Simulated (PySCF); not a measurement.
How exact exchange moves a shielding

Molecule: `[SiH2](N)[GeH3]`, GeH$_{7}$NSi.

Bonds (- single, = double, # triple, : aromatic): N1-Si2 1.736 Å, Si2-Ge3 2.380 Å. N1 carries H4, H5; Si2 carries H6, H7; Ge3 carries H8, H9, H10.

GIAO shieldings (ppm, equivalent atoms averaged) in PySCF on the PBE0-D3(BJ)/def2-SVP geometry, basis pcSseg-2, gas phase, non-relativistic:

| functional | exact exchange (%) | σ(Si2) | σ(Ge3) |
| --- | --- | --- | --- |
| BLYP | 0 | 355.1 | 1602.2 |
| BP86 | 0 | 366.4 | 1624.1 |
| PBE | 0 | 368.1 | 1636.2 |
| B3LYP | 20 | 369.5 | 1641.0 |
| PBE0 | 25 | 385.5 | 1681.6 |
| BHandHLYP | 50 | 390.1 | 1696.3 |
| HF | 100 | 427.2 | 1783.3 |

(1) Fit each shielding as a line in the percentage of exact exchange.

(2) What does the line predict for mPW1PW91 (25 %), and what does the run give?

Answers

(1) σ(Si2) = 362.7 + 0.63 x (rms 5.4 ppm); σ(Ge3) = 1621.4 + 1.61 x (rms 13.0 ppm). The functionals also differ in their semilocal parts, which the line can't hold; Hartree–Fock has no correlation at all.

(2) σ(Si2): 378.4 predicted, 383.9 computed; σ(Ge3): 1661.7 predicted, 1672.4 computed ppm.

Cost: 8 timed runs behind this (inputs of 10 atoms) needed 23 to 40 s of wall time each (median 31 s), on one thread of Arm Neoverse V1. Of these: HF/pcSseg-2 NMR shielding, 23 s; BLYP/pcSseg-2 NMR shielding, 40 s. Each time covers all that its run computed. The hosts were shared with other jobs, which can slow a run.
